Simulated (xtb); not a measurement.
Br4Zr (SMILES [Br][Zr]([Br])([Br])[Br]), singlet, from a rough starting geometry (GFN-xTB shapes and energies of metal compounds can be far from the true ones).

xtb was given this input:
```
$ xtb mol.xyz --gfn 2 --opt vtight --json

# file mol.xyz
5

Zr     0.03863001     0.00998923     0.00617466
Br     1.96641180    -0.53853758    -1.38987574
Br     0.81046902     0.28476744     2.37338817
Br    -1.02857380     2.09530494    -0.76918100
Br    -1.63666434    -1.88902579    -0.12458138
```

Q: What does this run give for the HOMO-LUMO gap, total energy at the end of the optimisation, dipole moment?

A: 
```
Item                                                 Value
-------------------------------------------  -------------
HOMO-LUMO gap                                      2.49 eV
total energy at the end of the optimisation  -18.239208 Ha
dipole moment                                       0.00 D
```
